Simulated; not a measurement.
Reactions of B2H6OSi (`B[SiH](B)O`).

Computed with an electronic-structure code on PBE0-D4/def2-TZVP structures; ΔE is electronic, products minus reactants. CCSD(T)/CBS adds triple-zeta CCSD(T) − MP2 to the extrapolated MP2 energy (def2 sets, frozen cores). This one scheme is used for every species. DFT in def2-TZVPP. Each species was taken in one conformer, which may not be the lowest. Close contacts that the SMILES don't draw, and that count in the energies: S···B 2.17 Å in `BC=S`.

| reaction | CCSD(T)/CBS(def2) (kJ/mol) |
| --- | --- |
| `B[SiH](B)O` + `O[SiH2]B(F)F` → `B[SiH](B)F` + `O[SiH2]B(O)F` | -37 |
| `B[SiH](B)O` + `C[Si](C)(F)F` → `B[Si](C)(C)F` + `B[SiH](O)F` | 24 |
| `B[SiH](B)O` + `COC=S` → `BC=S` + `B[SiH](O)OC` | -167 |
| `B[SiH](B)O` + `O[SiH](O)[SiH3]` → `BO[SiH](O)[SiH3]` + `B[SiH2]O` | ? |
| `B[SiH](B)O` + `C[O][AlH][NH2]` → `B[NH][AlH][O]C` + `B[SiH2]O` | ? |
| `B[SiH](B)O` + H₂ → `B[SiH2]B` + H₂O | 54 |
| `B[SiH](B)O` + `[SiH3]N[SiH2]Cl` → `B[SiH](O)[SiH3]` + `BN[SiH2]Cl` | ? |
| `B[SiH](B)O` + `FCC[SiH2]Cl` → `B[SiH](B)CF` + `OC[SiH2]Cl` | 183 |
| `B[SiH](B)O` → `OBB[SiH3]` | -72 |
| `B[SiH](B)O` + `CCCO` → `BOCCC` + `B[SiH2]O` | -171 |

(1) Fill in the missing values. (Estimate.)

Largest T1 diagnostic: 0.021, for `BC=S`.

## Answers

(1) Computed: `B[SiH](B)O` + `O[SiH](O)[SiH3]` → `BO[SiH](O)[SiH3]` + `B[SiH2]O`: -156.2 kJ/mol; `B[SiH](B)O` + `C[O][AlH][NH2]` → `B[NH][AlH][O]C` + `B[SiH2]O`: -143.5 kJ/mol; `B[SiH](B)O` + `[SiH3]N[SiH2]Cl` → `B[SiH](O)[SiH3]` + `BN[SiH2]Cl`: -101.9 kJ/mol.

Wall-clock times of runs on species here (2 to 14 atoms): PBE0-D4/def2-TZVPP single point (27 runs), 0.05 to 19 s each on 2 to 4 threads; PBE0-D4/def2-TZVP vibrational analysis (19 runs), 0.15 s to 7 min each on 2 to 4 threads, plus one NVIDIA H100 GPU for one of the runs. They ran on various AMD EPYC, Arm Neoverse and Intel Xeon processors (where recorded). Some hosts and some GPUs were shared, so the times are rough. The program was a development build.
